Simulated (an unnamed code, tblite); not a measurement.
Removing and adding an electron: cis-[Ni(H2O)2(en)2]2+ (C₄H₂₀N₄NiO₂²⁺). Total charge 2; triplet. Geometry: PBE-D4/def2-SVP. The unnamed code, gas phase; energy differences of separate SCF runs; the oxidised species is a doublet (the quartet lies 0.74 eV higher at PBE0-D4/def2-TZVP); the reduced species is a doublet (the quartet lies 0.80 eV higher at PBE0-D4/def2-TZVP).

Cartesian coordinates in Å:
```
Ni 0.037 -0.369 0.166
O 1.108 -2.243 -0.241
H 0.768 -3.144 -0.074
H 2.033 -2.379 -0.526
O -0.730 -1.459 1.912
H -0.236 -2.126 2.428
H -1.635 -1.486 2.279
N 0.776 0.423 -1.646
C 0.058 -0.276 -2.748
C -1.412 -0.400 -2.378
N -1.521 -1.091 -1.065
H 0.616 1.439 -1.728
H 1.793 0.316 -1.776
H 0.176 0.245 -3.721
H 0.509 -1.283 -2.857
H -1.873 0.605 -2.279
H -1.970 -0.927 -3.180
H -1.378 -2.103 -1.208
H -2.484 -1.010 -0.707
N 1.596 0.337 1.406
C 1.276 1.742 1.774
C -0.218 1.853 2.038
N -0.958 1.367 0.839
H 1.611 -0.238 2.263
H 2.557 0.283 1.038
H 1.852 2.088 2.658
H 1.570 2.397 0.927
H -0.502 1.206 2.893
H -0.493 2.894 2.307
H -0.975 2.114 0.126
H -1.950 1.226 1.081
```

The xTB rows come from tblite. B3LYP takes the VWN-RPA correlation. Correlated methods freeze 15 core orbitals; core or outer-core shells of Ni are correlated, in sets that lack core-valence functions. Single mean-field runs in def2-TZVP are fitted with def2-universal-jkfit. The order of the spin states hangs on the level: the singlet lies 0.72 eV below the triplet at PBE-D4/def2-TZVP, but 0.07 eV above it at r2SCAN-D4/def2-TZVP.

Estimate orbital energies and vertical ionisation energies and electron affinities at: GFN1-xTB; GFN2-xTB; PBE-D4/def2-TZVP; r2SCAN-D4/def2-TZVP; B3LYP-D4/def2-TZVP; PBE0-D4/def2-TZVP; PBE-QIDH/def2-TZVP.


```json
{"level": "GFN1-xTB", "−HOMO (eV)": "–", "vertical IE (eV)": "20.38", "−LUMO (eV)": "–", "vertical EA (eV)": "14.80", "HOMO–LUMO gap (eV)": "–", "IE − EA (eV)": "5.57", "remarks": "–"}
{"level": "GFN2-xTB", "−HOMO (eV)": "–", "vertical IE (eV)": "19.18", "−LUMO (eV)": "–", "vertical EA (eV)": "14.13", "HOMO–LUMO gap (eV)": "–", "IE − EA (eV)": "5.05", "remarks": "–"}
{"level": "PBE-D4/def2-TZVP", "−HOMO (eV)": "12.36", "vertical IE (eV)": "15.07", "−LUMO (eV)": "10.78", "vertical EA (eV)": "–", "HOMO–LUMO gap (eV)": "1.58", "IE − EA (eV)": "–", "remarks": "–"}
{"level": "r2SCAN-D4/def2-TZVP", "−HOMO (eV)": "12.99", "vertical IE (eV)": "15.56", "−LUMO (eV)": "10.02", "vertical EA (eV)": "6.86", "HOMO–LUMO gap (eV)": "2.96", "IE − EA (eV)": "8.70", "remarks": "spin-contaminated (⟨S²⟩ 0.83) (+3 doublet)"}
{"level": "B3LYP-D4/def2-TZVP", "−HOMO (eV)": "14.18", "vertical IE (eV)": "–", "−LUMO (eV)": "9.14", "vertical EA (eV)": "7.15", "HOMO–LUMO gap (eV)": "5.05", "IE − EA (eV)": "–", "remarks": "–"}
{"level": "PBE0-D4/def2-TZVP", "−HOMO (eV)": "14.55", "vertical IE (eV)": "16.19", "−LUMO (eV)": "8.49", "vertical EA (eV)": "6.90", "HOMO–LUMO gap (eV)": "6.05", "IE − EA (eV)": "9.29", "remarks": "spin-contaminated (⟨S²⟩ 0.93) (+3 doublet)"}
{"level": "PBE-QIDH/def2-TZVP", "−HOMO (eV)": "–", "vertical IE (eV)": "–", "−LUMO (eV)": "–", "vertical EA (eV)": "6.90", "HOMO–LUMO gap (eV)": "–", "IE − EA (eV)": "–", "remarks": "–"}
```

Relaxing the reduced species (PBE-D4/def2-SVP) changes its energy by -0.96 eV at PBE0-D4/def2-TZVP, so the adiabatic electron affinity to this nearest minimum is 7.86 eV. On the way the bond Ni1–O5 breaks.  Run but left out: PBE-D4/def2-TZVP, BLYP-D4/def2-TZVP (charge +1 doublet: an occupied level 0.03 to 0.05 eV above an empty one).   HOMO and LUMO are the levels of the spin that leaves or enters (xTB has no such levels and no spin-polarisation term). Other spin states of the ions may lie lower, which would lower the ionisation energy or raise the affinity. Raw xTB energy differences between charge states are shifted by several eV; the methods need an empirical correction for them.

Run times (inputs of 31 atoms), wall time, on AMD EPYC 7R13: PBE-D4/def2-TZVP single point in the unnamed code (2 runs), 5.5 to 6.5 s each on one NVIDIA H100 GPU, with 2 threads; B3LYP-D4/def2-TZVP single point in the unnamed code (2 runs), 4.4 to 11 s each on one NVIDIA H100 GPU, with 2 threads; PBE0-D4/def2-TZVP single point in the unnamed code (4 runs), 6.5 to 12 s each on one NVIDIA H100 GPU, with 2 threads; r2SCAN-D4/def2-TZVP single point in the unnamed code (3 runs), 7.5 to 21 s each on one NVIDIA H100 GPU, with 2 threads. The hosts and some GPUs were shared with other jobs. The unnamed code was a development build.
